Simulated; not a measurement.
Reaction (substitution at a C–N bond): `CCN1BC1` + `[OH][AlH][I]` → `CC[O][AlH][I]` + `B1CN1`

Program: an electronic-structure code. Geometries: PBE0-D4/def2-TZVP. ΔE: electronic, gas phase. CCSD(T)/CBS adds triple-zeta CCSD(T) − MP2 to the extrapolated MP2 energy (def2 sets, frozen cores). This one scheme is used for every species. Functionals use def2-TZVPP. B3LYP here is the variant with VWN-RPA as its local correlation; programs differ in this. def2 core potentials past Kr. For I outer-core shells are correlated without core-valence functions, which leaves a few kJ/mol of doubt a bond. Each species was taken in one conformer, which may not be the lowest.

```csv
level,ΔE (kJ/mol),difference from CCSD(T)/CBS
PBE-D4,39.4,-0.4
r2SCAN-D4,37.8,-2.0
B3LYP-D4,35.4,-4.4
ωB97X-V,34.7,-5.1
ωB97M-V,35.5,-4.3
B2PLYP,38.0,-1.8
PBE,39.4,-0.4
PBE0,39.4,-0.4
B3LYP,35.5,-4.3
HF/def2-TZVPP,31.1,-8.7
SCS-MP2/def2-TZVPP,41.0,1.2
CCSD/def2-TZVPP,37.9,-1.9
CCSD(T)/def2-TZVPP,38.8,-1.0
MP2/def2-QZVPP,45.4,5.6
SCS-MP2/def2-QZVPP,41.7,1.9
MP2/CBS(def2),45.9,6.1
CCSD(T)/CBS,39.8,0
```

Largest T1 diagnostic among the species: 0.013.

In def2-TZVPP, CCSD(T) changes the Hartree–Fock value by +7.7 kJ/mol (the triples alone add +0.9 kJ/mol) and MP2 changes it by +13.7 kJ/mol.

CCSD(T)/CBS has its own doubt, a few kJ/mol and more with outer-core shells, so smaller differences from it don't rank the levels.

Wall-clock times of runs on species here (5 to 13 atoms): PBE0-D4/def2-TZVPP single point (4 runs), 1.1 to 4.5 s each on 2 to 4 threads; CCSD(T)/def2-QZVPP single point, 8.6 min on 2 threads. They ran on various Arm Neoverse and Intel Xeon processors. The hosts were shared, so the times are rough. The program was a development build.
